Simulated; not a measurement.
Sn XXXIII, 18 electrons, occupied as [Ar] (the NIST ground configuration). Method: non-relativistic Kohn-Sham, exchange-only LDA, spin-polarised, spherical densities, point nucleus; relativity is left out, which matters for an element this heavy; computed with a radial shooting solver on a logarithmic mesh with Libxc functionals.

Unscreened Slater integrals over Kohn-Sham orbitals (cm^-1). They are taken over the spin-up orbitals.

integral     value
F0(3p,3p)   644300
F2(3p,3p)   325160
F0(3p,3s)   628150
G1(3p,3s)   404020
F0(3p,2p)   852170
F2(3p,2p)   214990
G0(3p,2p)    84397
G2(3p,2p)    93202
F0(3p,2s)   823870
G1(3p,2s)    68076
F0(3s,3s)   615010
F0(3s,2p)   807160
G1(3s,2p)    81963
F0(3s,2s)   787540
G0(3s,2s)    64916
F0(2p,2p)  1800600
F2(2p,2p)   860740
F0(2p,2s)  1629300
G1(2p,2s)   913840
F0(2s,2s)  1522600

The calculation behind this needed 0.12 s (wall time) on one thread (processor not recorded).
